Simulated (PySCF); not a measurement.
[Eu(C4H4)2]− at several levels of theory

Computed with PySCF 2.14.0 (density fitting, no spin-orbit coupling) at the geometry relaxed with B3LYP:

```xyz
17
[Eu(C4H4)2]− (singlet in the valence; each metal's 4f electrons, 6 of them, lie in its core potential, out of spins and levels)
Eu   -0.7473    0.0232    0.0051
C     1.0108    0.1973    1.9902
C    -0.1098    1.0344    2.3394
C    -0.9556   -0.1594    2.5481
C     0.2119   -0.9974    2.1807
H     2.0260    0.3880    1.6289
H    -0.2420    2.1052    2.5202
H    -1.7580   -0.3424    3.2703
H     0.4518   -2.0550    2.3133
C     0.9805   -0.2270   -1.9998
C    -0.1743   -1.0572   -2.2766
C    -0.9852    0.1585   -2.5412
C     0.2121    0.9690   -2.2437
H     1.9929   -0.4232   -1.6336
H    -0.3038   -2.1146   -2.5230
H    -1.7933    0.3254   -3.2612
H     0.4528    2.0334   -2.3170
```

```csv
level,basis,state,HOMO (eV),gap (eV),charge on Eu1 (e),population of f-type functions on Eu1 (polarisation alone where 4f lies in the core),dipole about the centre of mass (D),largest force component (eV/Å)
B3LYP,"Eu lcecp-1-SVP with ECP52, C def2-SVP, H def2-SVP",singlet,0.17,2.11,0.41,0.05,3.67,0.02
TPSSh,the same,singlet,0.52,1.80,0.53,0.05,3.77,0.12
B3LYP,"Eu lcecp-1-TZVP with ECP52, C def2-TZVP, H def2-TZVP",singlet,0.01,2.13,1.07,0.05,3.99,0.38
```

In the lcecp rows the 4f levels are missing from HOMO and gap, and the state counts the valence alone.

Charges are Mulliken's, which hang on the basis. The relaxation used the grid (50, 194), these runs (75, 302) or, all-electron (x2c bases, spin-free X2C Hamiltonian), (99, 590).

Task: A further run in the first row's basis gives HOMO (eV) 0.77, gap (eV) 1.24, charge on Eu1 (e) 0.34, population of f-type functions on Eu1 (polarisation alone where 4f lies in the core) 0.05, dipole about the centre of mass (D) 3.75, largest force component (eV/Å) 0.31. Which level was it?
A. PBE0
B. BP86
C. BLYP

Result: B. The others give HOMO -0.06 eV (PBE0); 1.06 eV (BLYP).

In the first row's basis the gap widens with exact exchange: 0.9 to 1.2 eV for BLYP, BP86 (none); 1.8 to 2.6 eV for TPSSh, B3LYP, PBE0 (a fixed share).

No frequency check is given that shows the relaxed geometry to be a minimum, and it was reached by following one of several unstable modes of a saddle point. An lcecp potential fixes the number of 4f electrons, so in runs with it no electron can move into or out of that shell.

Small gap, closed shell not tested for a spin-broken solution: BLYP, TPSSh.

The highest filled level of some runs lies above zero, as often for anions with such functionals and bases.

Run times: 6 timed runs behind this (inputs of 17 atoms) needed 14 to 71 s of wall time each (median 56 s), on 4 threads of Arm Neoverse V2. The hosts were shared with other jobs.
